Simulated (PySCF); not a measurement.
F$_{4}$Hf, triplet, at a GFN2-xTB geometry (such geometries of metal compounds can be far from the true shape) (the triplet is an excited state; the ground state of this d$^{0}$ molecule is a closed-shell singlet) (core potentials on Hf); PySCF with HF/def2-SV(P).

This input is right and runs as meant.

Input for PySCF:
```python
from pyscf import gto, scf

mol = gto.M(
    atom='''
Hf   -0.01686374    0.00251863   -0.00039388
F     0.40916201    1.23394389   -1.33876637
F    -0.03061044   -1.29048134    1.34760802
F    -0.29178847   -1.32099529   -1.28912574
F     0.04814683    1.35738367    1.28343512
''',
    basis='def2-sv(p)',
    ecp={'Hf': 'def2-sv(p)'},
    spin=2,
    verbose=4,
)

mf = scf.UHF(mol)
mf.kernel()
```

It converges to -444.89105 Eh.

Edit:
```diff
-F     0.40916201    1.23394389   -1.33876637
+F     0.40916201    1.23394389
```

### Question
What happens when this is run?

### Answer
The z coordinate of atom 2 was lost. The program stops before any SCF cycle: `ValueError: Coordinates error in F     0.40916201    1.23394389`.

Edit:
```diff
     ecp={'Hf': 'def2-sv(p)'},
-    spin=2,
+    spin=3,
 )
```

### Question
What does the program do after this edit?

### Answer
spin was given the multiplicity 2S+1, but PySCF reads 2S. The program stops before any SCF cycle: `RuntimeError: Electron number 48 and spin 3 are not consistent`.

Edit:
```diff
     spin=2,
+    unit='Bohr',
 )
```

### Question
What does the program do after this edit?

### Answer
unit='Bohr' was typed over coordinates in ångström. The run ends without an error, but with the wrong result: -434.03469 Eh against -444.89105 Eh for the correct input (10.86 Eh). Signs: nuclear repulsion 397.10 Eh in place of 210.14 Eh; <S^2> 2.07 in place of 2.05.

Edit:
```diff
 ''',
-    basis='def2-sv(p)',
-    ecp={'Hf': 'def2-sv(p)'},
+    basis='6-311g**',
     spin=2,
```

### Question
Predict the outcome of the edited job.

### Answer
6-311G** has no functions for one of the elements. The program stops before any SCF cycle: `pyscf.lib.exceptions.BasisNotFoundError: Basis set not found for Hf in 6-311g**`.
